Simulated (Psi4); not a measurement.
**Vertical ionisation from total energies**

System: hexamethyldisilane (C₆H₁₈Si₂), singlet, geometry from GFN2-xTB. Level: MP2/STO-3G in Psi4 1.11. Sums are taken with unrounded values, so a last digit can differ.

Total energies at one geometry, open shells unrestricted:

| state | E (Eh) |
|---|---|
| charge +0, multiplicity 1 | -806.66328 |
| charge +1, multiplicity 2 | -806.40515 |
| charge +0, multiplicity 3 | -806.32311 |

Work out the vertical ionisation energy, the singlet-triplet gap.

IP = E(+1) - E(0) = 0.25814 Eh × 27.2114 eV/Eh = 7.02 eV. The triplet lies 0.34017 Eh = 9.26 eV above the singlet. All are values of this method in this basis, for the states on which the SCF converged; none is measured.
